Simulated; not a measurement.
The numbers below are computed, except where a source is named.
Species: the aluminium ion Al3+. Configuration: [He] 2s1.75 2p6 3s0.25 (fractional occupations, a model configuration).

Level of theory: non-relativistic Kohn-Sham, BLYP, spin-polarised, spherical densities, point nucleus; open shells are filled with parallel spins first (a radial shooting solver on a logarithmic mesh with Libxc functionals).

Energy parts (hartree):
total: -239.40303
kinetic: 239.06795
electron-nucleus: -557.65340
Hartree: 96.79262
exchange-correlation: -17.61021

Orbitals (lengths in bohr, moments of r in powers of bohr; r(max) is where P^2 peaks):
| orbital | occ. | eigenvalue (hartree) | <1/r> | <r> | r(max) |
|---|---|---|---|---|---|
| 1s up | 1 | -56.99051 | 12.58 | 0.1205 | 0.07867 |
| 1s down | 1 | -56.97438 | 12.58 | 0.1205 | 0.07868 |
| 2s up | 1 | -5.39050 | 2.354 | 0.6210 | 0.4954 |
| 2s down | 0.75 | -5.36014 | 2.352 | 0.6217 | 0.4957 |
| 2p up | 3 | -4.00356 | 2.242 | 0.5910 | 0.4246 |
| 2p down | 3 | -3.97599 | 2.240 | 0.5917 | 0.4246 |
| 3s up | 0.25 | -1.28432 | 0.6839 | 2.010 | 1.779 |

The highest occupied level is 3s up at -34.948 eV. Spin moment in Bohr magnetons: 0.5. The electron density at the nucleus is 1394 e/bohr^3. Summed over all electrons, <r^2> = 4.649 bohr^2, which gives a Langevin (diamagnetic) susceptibility term of -3.68 x 10^-6 cm^3/mol.

Run on one thread of a shared host, so times are rough (Arm Neoverse V2): 0.07 s of CPU time, 0.07 s wall, 14 iterations on 2476 mesh points.
